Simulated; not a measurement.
All-electron atom: the americium ion Am32+ in [Kr] 4d10 4f14 5s2 5p1.

Calculated with a radial shooting solver on a logarithmic mesh with Libxc functionals: scalar-relativistic Kohn-Sham, PBE, spin-unpolarised, spherical densities, point nucleus.

Energy parts (hartree):
part                       energy
total                 -29925.6296
kinetic                35849.2875
electron-nucleus      -74054.3645
Hartree                 8742.2682
exchange-correlation    -462.8207

Orbitals (lengths in bohr, moments of r in powers of bohr):
orbital  occ.  eigenvalue (hartree)       <r^4>
1s          2             -4653.900   1.639e-07
2s          2             -909.6000  0.00002207
2p          6             -752.4200  0.00002085
3s          2             -257.5355   0.0007736
3p          6             -214.2310   0.0009467
3d         10             -178.8541   0.0007311
4s          2             -91.27565     0.01488
4p          6             -76.99973     0.02062
4d         10             -63.42660     0.02460
4f         14             -49.39225     0.02399
5s          2             -43.47142      0.1866
5p          1             -38.21677      0.2614

The highest occupied level is 5p at -1039.9 eV. Summed over all electrons, <r^2> = 5.480 bohr^2, which gives a Langevin (diamagnetic) susceptibility term of -4.34 x 10^-6 cm^3/mol.

The run behind this took 0.2 s on one thread (processor not recorded).
